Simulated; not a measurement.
Species: CH8OSi2, net charge 0, singlet state. SMILES: C[SiH2]O[SiH3]

Atoms: C1, Si2, O3, Si4, H5, H6, H7, H8, H9, H10, H11, H12. Bonds: C1-Si2, C1-H5, C1-H6, C1-H7, Si2-O3, Si2-H8, Si2-H9, O3-Si4, Si4-H10, Si4-H11, Si4-H12.

Optimised bond lengths (Å) and angles (degrees) at several levels: PBE/def2-TZVP with the program; PBE0/def2-TZVP with the program; wB97X-V/def2-TZVP with the program.

| coordinate | PBE/def2-TZVP | PBE0/def2-TZVP | wB97X-V/def2-TZVP |
|---|---|---|---|
| C1-Si2 | 1.868 | 1.857 | 1.860 |
| C1-H5 | 1.099 | 1.092 | 1.094 |
| C1-H7 | 1.101 | 1.093 | 1.095 |
| Si2-O3 | 1.659 | 1.640 | 1.643 |
| Si2-H8 | 1.499 | 1.489 | 1.488 |
| O3-Si4 | 1.651 | 1.632 | 1.636 |
| Si4-H10 | 1.493 | 1.484 | 1.481 |
| Si4-H11 | 1.497 | 1.487 | 1.485 |
| Si2-C1-H5 | 111.0 | 110.9 | 110.9 |
| Si2-C1-H7 | 110.1 | 110.2 | 110.5 |
| H5-C1-H6 | 108.3 | 108.3 | 108.3 |
| H5-C1-H7 | 108.1 | 108.1 | 108.2 |
| C1-Si2-O3 | 108.9 | 109.2 | 109.0 |
